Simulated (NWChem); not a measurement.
C₂HCl₂ cation

```xyz
5

Cl    -0.1975    -2.0631     0.0000
C      0.3004    -0.5841     0.0000
C      0.7329     0.6412     0.0000
Cl    -0.2749     1.9971     0.0000
H      1.8318     0.7794     0.0000
```
Atoms are numbered in this order, from 1.

Program: NWChem. Coordinates come from a PBE0/def2-SVP optimisation. Total energies compare along this basis series because the functional is fixed.

```json
[
 {"level": "PBE/pcseg-1", "basis functions": "69", "energy (Ha)": "-996.2705", "highest occupied level (eV)": "-12.68", "orbital gap (eV)": "1.28"},
 {"level": "PBE/aug-pcseg-1", "basis functions": "109", "energy (Ha)": "-996.2775", "highest occupied level (eV)": "-12.61", "orbital gap (eV)": "1.30"},
 {"level": "PBE/pcseg-2", "basis functions": "142", "energy (Ha)": "-996.4014", "highest occupied level (eV)": "-12.60", "orbital gap (eV)": "1.31"},
 {"level": "PBE/STO-3G", "basis functions": "29", "energy (Ha)": "-985.3127", "highest occupied level (eV)": "?", "orbital gap (eV)": "?"},
 {"level": "PBE/def2-SVP", "basis functions": "69", "energy (Ha)": "-995.9733", "highest occupied level (eV)": "-12.60", "orbital gap (eV)": "1.26"}
]
```

Task: Complete the blanks.

Result: 
- PBE/STO-3G, highest occupied level (eV): -12.23
- PBE/STO-3G, orbital gap (eV): 1.16
